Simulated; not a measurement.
Reactions of `CC[SiH2]O[SiH3]`.

Calculated with an electronic-structure code (gas phase, PBE0-D4/def2-TZVP geometries, no zero-point term in ΔE). CCSD(T)/CBS adds triple-zeta CCSD(T) − MP2 to the extrapolated MP2 energy (def2 sets, frozen cores). This one scheme is used for every species. DFT in def2-TZVPP. def2 core potentials past Kr. For I outer-core shells are correlated without core-valence functions, which leaves a few kJ/mol of doubt a bond. Each species was taken in one conformer, which may not be the lowest.

| reaction | ωB97X-V (kcal/mol) | MP2/CBS(def2) (kcal/mol) | ωB97M-V (kcal/mol) | CCSD/CBS(def2) (kcal/mol) | CCSD(T)/CBS(def2) (kcal/mol) |
| --- | --- | --- | --- | --- | --- |
| `CC[SiH2]O[SiH3]` + H–F → `F[SiH2]O[SiH3]` + `CC` | -38.0 | -37.0 | -37.8 | -38.1 | -37.1 |
| `CC[SiH2]O[SiH3]` + `[NH2][AlH2]` → `[AlH2][NH][SiH2]O[SiH3]` + `CC` | -18.0 | -18.8 | -18.1 | -18.7 | -18.6 |
| `CC[SiH2]O[SiH3]` + HI → `CC[SiH2]I` + `O[SiH3]` | 5.2 | 2.0 | 5.0 | 4.7 | 4.1 |
| `CC[SiH2]O[SiH3]` + `CCO` → `CCOCC` + `[SiH3]O[SiH3]` | 15.1 | 17.8 | 16.4 | 16.5 | 16.6 |
| `CC[SiH2]O[SiH3]` + CH₃SH → `CC[SiH2]SC` + `O[SiH3]` | 12.2 | 10.8 | 12.0 | 13.0 | 11.9 |

Largest T1 diagnostic: 0.012, for `[AlH2][NH][SiH2]O[SiH3]`.

Wall times of runs on species here: PBE0-D4/def2-TZVP vibrational analysis (11 runs), 1.2 s to 2.1 min each. They ran on 2 to 4 threads of Arm Neoverse V2 or Intel Xeon 6975P-C (where recorded). Some shared hosts; development build.
